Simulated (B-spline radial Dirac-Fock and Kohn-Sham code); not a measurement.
**Internal conversion coefficients of Am at 100 keV**

Z = 95 (americium), transition energy 100 keV. These are calculated numbers from a radial atomic solver; the model is a Dirac-Hartree-Slater potential of the neutral atom with a Latter tail (no hole, which puts coefficients of high multipoles low close above an edge), finite nucleus with surface currents. The K shell is not open to conversion at this energy. Subshells that would emit electrons below 1 keV are left out.

```
subshell  electron energy (keV)        E2      E4     E5        M1        M3
      L1                  76.19     0.397     114   1120      4.20       406
      L2                  77.05      7.52    2660  28700     0.547      55.7
      L3                  81.49      4.82    1360  14200    0.0214       760
      M1                  93.87     0.128    47.5    545      1.01       135
      M2                  94.26      2.05     949  12000     0.148      19.6
      M3                  95.30      1.39     448   5060   0.00585       248
      M4                  95.90    0.0219     173   6680  0.000438      4.21
      M5                  96.11    0.0114     157   4930  0.000236      3.39
      N1                  98.38    0.0380    15.1    181     0.282      40.3
      N2                  98.56     0.570     282   3720    0.0410      5.80
      N3                  98.83     0.387     129   1490   0.00161      71.4
      N4                  99.12   0.00681    56.5   2240  0.000135      1.37
      N5                  99.17   0.00344    51.1   1640  7.19e-05      1.10
      N6                  99.54  4.00e-05  0.0707   16.9  1.08e-06   0.00343
      N7                  99.55  4.25e-05   0.158   20.9  9.49e-07  0.000167
   total                             17.6    6590  85000      6.37      1790
```

Q: For a pure M1 transition, what fraction of decays emits a photon?

A: 1/(1 + α) = 0.136 with the total α = 6.37; the total includes the outer subshells that are not listed.
